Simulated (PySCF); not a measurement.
## SMILES [SeH]C1CC1, C$_{3}$H$_{6}$Se: shieldings with and without spin–orbit coupling

Geometry:
```json
{"atom": "Se1", "x (Å)": "2.063", "y (Å)": "-0.310", "z (Å)": "-0.573"}
{"atom": "C2", "x (Å)": "0.418", "y (Å)": "-0.213", "z (Å)": "0.418"}
{"atom": "C3", "x (Å)": "-0.812", "y (Å)": "-0.785", "z (Å)": "-0.225"}
{"atom": "C4", "x (Å)": "-0.693", "y (Å)": "0.694", "z (Å)": "-0.018"}
{"atom": "H5", "x (Å)": "2.568", "y (Å)": "1.005", "z (Å)": "-0.144"}
{"atom": "H6", "x (Å)": "0.537", "y (Å)": "-0.381", "z (Å)": "1.492"}
{"atom": "H7", "x (Å)": "-1.494", "y (Å)": "-1.358", "z (Å)": "0.409"}
{"atom": "H8", "x (Å)": "-0.724", "y (Å)": "-1.160", "z (Å)": "-1.249"}
{"atom": "H9", "x (Å)": "-0.523", "y (Å)": "1.320", "z (Å)": "-0.898"}
{"atom": "H10", "x (Å)": "-1.294", "y (Å)": "1.162", "z (Å)": "0.767"}
```

Calculated values (PySCF 2.14.0): GIAO shieldings, PBE0/pcJ-1 (dyall-v2z on Se), gas phase, Gaussian nuclear model, PBE0-D3(BJ)/def2-SVP geometry.

Equivalent atoms are averaged.

Isotropic shieldings, Schrödinger Hamiltonian:
```csv
atoms,σ (ppm)
Se1,1701
C2,175.4
C3/C4,174.1
H5,28.68
H6,29.67
H7/H10,30.53
H8/H9,30.88
```

(1) How do these values change with scalar relativity and with spin–orbit coupling?

(2) How much does spin–orbit coupling lower the total energy, and what happens to the HOMO–LUMO gap?

Answers

(1) 
```
 atoms  place against the nearest atom past Zn  scalar change  spin change  σ, full (ppm)
   Se1                                  itself            -21         +271           1952
    C2                                  bonded           -1.8        +13.0          186.5
 C3/C4                            2 bonds away           -0.1         +1.0          175.0
    H5                                  bonded          -0.02        +3.11          31.77
    H6                            2 bonds away          -0.07        -0.16          29.43
H7/H10                            3 bonds away           0.00        -0.06          30.47
 H8/H9                            3 bonds away          -0.01        -0.05          30.82
```

Scalar change: spin-free X2C less non-relativistic. Spin change: spin–orbit X2C less spin-free X2C; at a heavy nucleus it also holds the spin-dependent field terms, which shield all compounds of the element alike (a few ppm at F already). Among H and C the largest spin change is at C2 (bonded): shielded by 13.0 ppm, so its chemical shift falls against a spin-free estimate.

(2) With screened-nuclear spin–orbit coupling the energy falls by 1.8 eV, nearly all of it in the cores of the heavy atoms; the gap goes from 6.81 to 6.80 eV.

Time and hardware: 3 timed runs behind this (PBE0/pcJ-1 Se:dyall-v2z NMR shielding; inputs of 10 atoms) needed 23 to 61 s of wall time each, on one thread of AMD EPYC 9R14. The hosts were shared, so the times are rough.
